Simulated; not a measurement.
All-electron atom: Sg V in [Rn] 5f14 6d1.5 7s0.5 (fractional occupations, a model configuration).

All-electron calculation, Dirac Kohn-Sham, PBEsol, spin-unpolarised, spherical densities, finite nucleus; open shells fill j = l - 1/2 first; Fermi nuclear charge, rms radius 5.97 fm (estimated from 0.836 A^(1/3) + 0.57 fm). Program: a radial shooting solver on a logarithmic mesh with Libxc functionals.

Energy parts (hartree):
part                        energy
total                  -40733.1787
kinetic                 54932.3812
electron-nucleus      -109696.4096
Hartree                 14649.0311
exchange-correlation     -618.1814

Orbitals (lengths in bohr, moments of r in powers of bohr; <r^-3> diverges for s and p1/2):
| orbital | occ. | eigenvalue (hartree) | <r^-3> | <r> | <r^2> |
|---|---|---|---|---|---|
| 1s1/2 | 2 | -6067.595 | - | 0.01088 | 0.0001706 |
| 2s1/2 | 2 | -1201.839 | - | 0.04471 | 0.002447 |
| 2p1/2 | 2 | -1167.739 | - | 0.03523 | 0.001614 |
| 2p3/2 | 4 | -874.9726 | 59880 | 0.04757 | 0.002764 |
| 3s1/2 | 2 | -317.7801 | - | 0.1176 | 0.01602 |
| 3p1/2 | 2 | -301.4458 | - | 0.1093 | 0.01410 |
| 3p3/2 | 4 | -231.5637 | 15840 | 0.1313 | 0.02008 |
| 3d3/2 | 4 | -205.9166 | 2859 | 0.1122 | 0.01479 |
| 3d5/2 | 6 | -193.1722 | 1995 | 0.1184 | 0.01634 |
| 4s1/2 | 2 | -88.71758 | - | 0.2529 | 0.07241 |
| 4p1/2 | 2 | -80.90073 | - | 0.2489 | 0.07075 |
| 4p3/2 | 4 | -61.43966 | 4514 | 0.2899 | 0.09549 |
| 4d3/2 | 4 | -49.18599 | 788.4 | 0.2821 | 0.09166 |
| 4d5/2 | 6 | -45.86823 | 531.8 | 0.2934 | 0.09893 |
| 4f5/2 | 6 | -29.72984 | 141.7 | 0.2738 | 0.08678 |
| 4f7/2 | 8 | -28.77769 | 129.7 | 0.2791 | 0.09004 |
| 5s1/2 | 2 | -22.65259 | - | 0.5066 | 0.2873 |
| 5p1/2 | 2 | -19.28253 | - | 0.5179 | 0.3016 |
| 5p3/2 | 4 | -13.96600 | 1224 | 0.6018 | 0.4068 |
| 5d3/2 | 4 | -9.04591 | 188.0 | 0.6469 | 0.4750 |
| 5d5/2 | 6 | -8.27356 | 123.9 | 0.6740 | 0.5156 |
| 5f5/2 | 6 | -2.67461 | 21.29 | 0.8480 | 0.8493 |
| 5f7/2 | 8 | -2.53765 | 18.98 | 0.8707 | 0.8966 |
| 6s1/2 | 2 | -4.82562 | - | 1.080 | 1.300 |
| 6p1/2 | 2 | -3.72581 | - | 1.172 | 1.539 |
| 6p3/2 | 4 | -2.77472 | 205.9 | 1.407 | 2.215 |
| 6d3/2 | 1.5 | -1.54367 | 19.82 | 1.825 | 3.768 |
| 6d5/2 | 0 | -1.46391 | 12.74 | 1.912 | 4.131 |
| 7s1/2 | 0.5 | -1.45848 | - | 2.429 | 6.537 |

The highest occupied level is 7s1/2 at -39.687 eV. The configuration is held as typed, so some empty levels lie below it. The density falls to 0.001 e/bohr^3 at r = 3.49 bohr.

The run behind this took 0.29 s on one thread (processor not recorded).
